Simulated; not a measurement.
Reactions of C2H8FNSi, SMILES `CN[SiH](C)F`.

Isolated molecules relaxed with PBE0-D4/def2-TZVP; ΔE leaves out vibrations. CCSD(T)/CBS adds triple-zeta CCSD(T) − MP2 to the extrapolated MP2 energy (def2 sets, frozen cores). This one scheme is used for every species. For Br, Ge outer-core shells are correlated without core-valence functions, which leaves a few kJ/mol of doubt a bond. Scalar relativity is left out up to krypton. Each species was taken in one conformer, which may not be the lowest.

**Question.** Order these by ΔE at CCSD(T)/CBS, lowest first. (An estimate is asked.)
A. `CN[SiH](C)F` + CH₃OH → `CN[SiH](F)OC` + CH₄
B. `CN[SiH](C)F` + `C[C](=S)[GeH3]` → `C[SiH](F)[GeH3]` + `CNC(C)=S`
C. `CN[SiH](C)F` + `[NH2][Al]([F])[F]` → `C[NH][Al]([F])[F]` + `CN[SiH2]F`
D. `CN[SiH](C)F` + `NB(F)Br` → `CN[SiH](F)Br` + `CB(N)F`
E. `CN[SiH](C)F` + H₂ → `C[SiH2]F` + CH₃NH₂

**Answer.** A (-114.8 kJ/mol), D (-30.6 kJ/mol), B (+19.3 kJ/mol), E (+55.5 kJ/mol), C (+94.8 kJ/mol).

Largest T1 diagnostic: 0.015, for `CNC(C)=S`.

Wall times of runs on species here: PBE0-D4/def2-TZVP vibrational analysis (13 runs), 0.15 s to 3.8 min each. They ran on 2 to 4 threads of various AMD EPYC, Arm Neoverse and Intel Xeon processors (where recorded), plus one NVIDIA H100 GPU for one of the runs. Some shared hosts and GPUs; development build.
